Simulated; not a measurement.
Values are calculated unless marked as measured or tabulated.
W LXX, configuration [He] 2s2 3d1 (not the ground configuration).

Level of theory: scalar-relativistic Kohn-Sham, PW91, spin-polarised, spherical densities, finite nucleus; open shells are filled with parallel spins first (spin-orbit coupling, left out, can overturn this in heavy ions); Fermi nuclear charge, rms radius 5.3658 fm (a radial shooting solver on a logarithmic mesh with Libxc functionals).

Energy parts (hartree):
part                       energy
total                  -7608.0968
kinetic                 8902.1051
electron-nucleus      -16669.0398
Hartree                  231.5743
exchange-correlation     -72.7364

Orbitals (lengths in bohr, moments of r in powers of bohr; <r^-3> diverges for s and p1/2):
orbital  occ.  eigenvalue (hartree)      <r^2>       <r^4>      <r>  <r^-3>
1s up       1             -2859.712  0.0004591   5.696e-07  0.01828       -
1s down     1             -2859.706  0.0004591   5.695e-07  0.01828       -
2s up       1             -701.3047   0.006534  0.00007213  0.07445       -
2s down     1             -700.6314   0.006526  0.00007196  0.07440       -
2p up       0             -652.6181   0.005252  0.00005306  0.06581   22080
2p down     0             -652.1061   0.005242  0.00005287  0.06575   22120
3s up       0             -299.1264    0.03446    0.001726   0.1738       -
3s down     0             -298.1181    0.03439    0.001719   0.1737       -
3d up       1             -275.1407    0.02435   0.0009641   0.1457   962.2
3d down     0             -274.0376    0.02432   0.0009617   0.1456   963.7
4d up       0             -153.9434    0.09854     0.01393   0.2934   409.6
4f up       0             -152.0070    0.07211    0.007655   0.2546   133.3

The highest occupied level is 3d up at -7487.0 eV. The configuration is held as typed, so some empty levels lie below it. The spin density at the nucleus is -183.1 e/bohr^3 (1s -6.8, 2s -176.3). Spin moment in Bohr magnetons: 1. The electron density at the nucleus is 1.489e+06 e/bohr^3 (large components only).

Time and hardware: the run behind this took 0.1 s of wall time on one thread (processor not recorded).
